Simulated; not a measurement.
Isolated molecules relaxed with PBE0-D4/def2-TZVP; ΔE leaves out vibrations. CCSD(T)/CBS adds triple-zeta CCSD(T) − MP2 to the extrapolated MP2 energy (def2 sets, frozen cores). Functionals use def2-TZVPP. B3LYP here is the variant with VWN-RPA as its local correlation; programs differ in this. Scalar relativity is left out up to krypton. One conformer a species, not always the lowest.

Reaction (redistribution): `N=[CH][AlH][F]` + `C[S][Zn][OH]` → `N=[CH][AlH][OH]` + `C[S][Zn][F]`

```
          species  B3LYP-D4 energy (Eh)
 `N=[CH][AlH][F]`            -437.09914
   `C[S][Zn][OH]`           -2293.51635
`N=[CH][AlH][OH]`            -413.05534
    `C[S][Zn][F]`           -2317.55604
```

Question: Work out ΔE.

Answer: ΔE = (-413.05534) + (-2317.55604) − (-437.09914) − (-2293.51635) = 0.00411 Eh = +10.8 kJ/mol. CCSD(T)/CBS gives +12.8 kJ/mol.

Largest T1 diagnostic among the species: 0.015.

In def2-TZVPP, CCSD(T) changes the Hartree–Fock value by +10.0 kJ/mol (the triples alone add +1.3 kJ/mol) and MP2 changes it by +13.1 kJ/mol.

Wall-clock times of runs on species here (7 to 8 atoms): PBE0-D4/def2-TZVPP single point (4 runs), 1.9 to 4.2 s each; PBE0-D4/def2-TZVP vibrational analysis (3 runs), 71 s to 2.8 min each. They ran on 2 to 4 threads of various Arm Neoverse and Intel Xeon processors. The hosts were shared, so the times are rough. The program was a development build.
